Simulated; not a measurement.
Calculated with an electronic-structure code (gas phase, PBE0-D4/def2-TZVP geometries, no zero-point term in ΔE). CCSD(T)/CBS adds triple-zeta CCSD(T) − MP2 to the extrapolated MP2 energy (def2 sets, frozen cores). Functionals use def2-TZVPP. B3LYP here is the variant with VWN-RPA as its local correlation; programs differ in this. For As outer-core shells are correlated without core-valence functions, which leaves a few kJ/mol of doubt a bond. Scalar relativity is left out up to krypton. Each species was taken in one conformer, which may not be the lowest.

Consider the redistribution: `FB[AsH2]` + `CC(=O)O[SiH3]` → `CC(=O)OBF` + `[SiH3][AsH2]`.

(1) Is it downhill or uphill in electronic energy at CCSD(T)/CBS, and by how much? (Best estimate.)

(2) What do these levels give: r2SCAN-D4, PBE0-D4, B2PLYP, BLYP, B3LYP, MP2/CBS(def2)? (Best estimate.)

Largest T1 diagnostic among the species: 0.015.

Answers

(1) Computed: Downhill: ΔE = -51.5 kJ/mol.

(2) The program gave: r2SCAN-D4 -55.7, PBE0-D4 -60.2, B2PLYP -53.4, BLYP -56.2, B3LYP -56.9, MP2/CBS(def2) -48.8 kJ/mol.

At CCSD(T), def2-SVP lies −20.7 kJ/mol from the extrapolated value and def2-TZVPP −0.8 kJ/mol. Leaving LDA and LC-ωPBE aside and taking each functional with its dispersion term where it has one, the values, not all of them listed here, spread over 7.9 kJ/mol, from HSE06-D4 to ωB97X-V. In def2-TZVPP, CCSD(T) changes the Hartree–Fock value by +3.2 kJ/mol (the triples alone add +0.6 kJ/mol) and MP2 changes it by +5.8 kJ/mol.

Wall times of runs on species here (6 to 11 atoms): LC-wPBE/def2-TZVPP single point (3 runs), 1.1 to 1.9 s each; CCSD(T)/def2-SVP single point (4 runs), 0.9 to 5.5 s each; wB97X-V/def2-TZVPP single point (4 runs), 3.6 to 7 s each; CCSD(T)/def2-TZVPP single point (4 runs), 14 s to 2.4 min each. They ran on 2 to 4 threads of Arm Neoverse V1 or Arm Neoverse V2 (where recorded). Some hosts were shared with other jobs. The program was a development build.
